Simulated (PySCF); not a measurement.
# Ionisation energy along the 15-electron series

Calculated with PySCF 2.14 and a two-component X2C-1e Hamiltonian (Gaussian nucleus, no Breit or QED terms), each ion in its own even-tempered basis scaled to its charge; GMP2 freezes 1s2 and drops the highest virtual spinors. Values in eV. NIST values: (m) measured, (s) semi-empirical, (t) theoretical.

| ion | configuration | GHF (spin-free) | GMP2 (spin-free) | GHF (screened spin-orbit) | GMP2 (screened spin-orbit) | NIST |
| --- | --- | --- | --- | --- | --- | --- |
| Rn⁷¹⁺ | [Ne] 3s2 3p3 | 8948.9 | 8949.6 | 8718.5 | 8719.3 | 8710 ± 60 (t) |
| Ra⁷³⁺ | [Ne] 3s2 3p3 | 9456.4 | 9457.1 | 9202.2 | 9203.0 | 9200 ± 90 (t) |

Question: Fill in the row of Fr⁷²⁺.

Answer: configuration: [Ne] 3s2 3p3; GHF (spin-free): 9200.7; GMP2 (spin-free): 9201.3; GHF (screened spin-orbit): 8958.6; GMP2 (screened spin-orbit): 8959.3; NIST: 8950 ± 70 (t).
